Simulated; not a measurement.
Q: The mean radii <r> (bohr) of the occupied orbitals of an atom or ion are listed with their occupations. Method: Dirac Kohn-Sham, PBEsol, spin-unpolarised, spherical densities, point nucleus; computed with a radial shooting solver on a logarithmic mesh with Libxc functionals.

orbital  occ.      <r>
1s1/2       2  0.01082
2s1/2       2  0.04452
2p1/2       2  0.03520
2p3/2       4  0.04758
3s1/2       2   0.1172
3p1/2       2   0.1092
3p3/2       4   0.1313
3d3/2       4   0.1122
3d5/2       6   0.1184
4s1/2       2   0.2522
4p1/2       2   0.2487
4p3/2       4   0.2899
4d3/2       4   0.2821
4d5/2       6   0.2934
4f5/2       6   0.2738
4f7/2       8   0.2792
5s1/2       2   0.5053
5p1/2       2   0.5177
5p3/2       4   0.6019
5d3/2       4   0.6471
5d5/2       6   0.6742
6s1/2       2    1.081
6p1/2       2    1.182
6p3/2       4    1.447
5f5/2       6   0.8537
5f7/2       8   0.8781
7s1/2       2    2.981
6d3/2     1.6    2.232
6d5/2     2.4    2.466

Name the element and its charge. Open shells, if any, are shared by 2j + 1.

A: Z = 106, seaborgium, charge 0: Sg in [Rn] 5f14 6d4 7s2. The 1s radius gives Z: for a bare nucleus <r> = (2 gamma + 1)/(2Z) with gamma = sqrt(1 - (Z/c)^2), 0.0107 bohr for Z = 106, and screening makes it slightly larger (0.01082 here). The occupations add up to 106, and the charge is Z minus that.

Cost: the run behind this took 0.23 s of wall time on one thread (processor not recorded).
